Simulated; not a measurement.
Results of a calculation; reference values are marked as such.
Species: the potassium ion K2+. Configuration: [Ne] 3s2 3p5. Code: a radial shooting solver on a logarithmic mesh with Libxc functionals. Model: Dirac Kohn-Sham, Wu-Cohen GGA, spin-unpolarised, spherical densities, point nucleus; open shells are shared between the two j in proportion to 2j + 1.

Spin-orbit splittings of the eigenvalues, e(l+1/2) - e(l-1/2), with zeta = 2 splitting/(2l+1) and mean radii in bohr:

shell,occ.,splitting (eV),zeta (eV),<r> j=l-1/2,<r> j=l+1/2
2p,6,2.898,1.932,0.3487,0.3512
3p,5,0.3004,0.2003,1.348,1.355
3d,0,0.01727,0.006909,1.849,1.851

The run behind this took 0.08 s of wall time on one thread (processor not recorded).
